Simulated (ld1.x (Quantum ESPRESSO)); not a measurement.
## Building the PAW potential for Pu (Z = 94) (LDA (PZ), scalar-relativistic).

Input for ld1.x (Quantum ESPRESSO) 7.5:

```
&input
   title='Pu', zed=94., rel=1, dft='PZ', iswitch=3,
   config='[Rn] 5f6 6d0 7s0 7p0',
   nld=4, rlderiv=3.35, eminld=-7.0, emaxld=5.0, deld=0.02
 /
 &inputp
   pseudotype=3, lpaw=.true., tm=.true., lloc=-2, rcloc=1.70,
   nlcc=.true., new_core_ps=.true., rcore=0.40,
   which_augfun='PSQ', rmatch_augfun_nc=.true.,
   file_pseudopw='Pu.UPF', file_wfcaegen='ae.wfc', file_wfcncgen='nc.wfc', file_beta='beta', file_chi='chi', file_wfcusgen='us.wfc'
 /
8
6S  1  0   2.00   0.00  1.80  2.10  0.0
7S  2  0   0.00   0.00  1.80  2.10  0.0
6P  2  1   6.00   0.00  0.60  0.75  0.0
7P  3  1   0.00   0.00  0.60  0.75  0.0
6D  3  2   0.00   0.00  2.25  3.10  0.0
6D  3  2   0.00  -0.55  2.25  3.10  0.0
5F  4  3   6.00   0.00  0.30  0.40  0.0
5F  4  3   0.00   0.85  0.30  0.40  0.0
 &test
   configts(1)='5f6 6s2 6p6 6d0 7s0 7p0'
 /
```

Command:

```bash
ld1.x < Pu.in > Pu.out
```

Output (shortened: banner, matrices, multipoles, cross overlaps and the repeated all-electron block are left out):

```
[... start of the log left out ...]
     s(7P/7P) =  1.000000  <r> =   4.4420  <r2> =   22.0341  r(max) =   4.0318

     ------------------------ End of All-electron run ------------------------

     --------------------- Generating PAW atomic setup --------------------

      Generating local potential from pseudized AE potential:
      Matching radius rcloc =   1.7000
      Enforcing V''(0)=0 (lloc=-2)

      Local pseudo, rcloc= 1.702 Estimated cut-off energy=    11.18 Ry

      Computing core charge for nlcc:

       r > 0.40 : true rho core
      Core charge pseudized with two Bessel functions
      Integrated core pseudo-charge :  65.75
      Wfc-us  6S rcutus= 2.079  Estimated cut-off energy=    12.60 Ry
      Wfc-us  7S rcutus= 2.079  Estimated cut-off energy=    24.76 Ry
      Wfc-us  6P rcutus= 0.746  Estimated cut-off energy=   171.20 Ry
      Wfc-us  7P rcutus= 0.746  Estimated cut-off energy=   176.48 Ry
      Wfc-us  6D rcutus= 3.101  Estimated cut-off energy=    12.03 Ry
      Wfc-us  6D rcutus= 3.101  Estimated cut-off energy=    13.95 Ry
      Wfc-us  5F rcutus= 0.399  Estimated cut-off energy=  1246.28 Ry
      Wfc-us  5F rcutus= 0.399  Estimated cut-off energy=  1279.27 Ry

     Required augmentation: PSQ   radius:    3.100000
     Message from routine find_qi:
     qmax not found

 %%%%%%%%%%%%%%%%%%%%%%%%%%%%%%%%%%%%%%%%%%%%%%%%%%%%%%%%%%%%%%%%%%%%%%%%%%%%%%
     Error in routine compute_q_3bess (1):
     problem with the q_i coefficients
 %%%%%%%%%%%%%%%%%%%%%%%%%%%%%%%%%%%%%%%%%%%%%%%%%%%%%%%%%%%%%%%%%%%%%%%%%%%%%%

     stopping ...
```

The run stopped because no Bessel wave vectors were found for the pseudised augmentation function at its matching radius.

The run took about 0.18 s on one core of a shared server CPU.
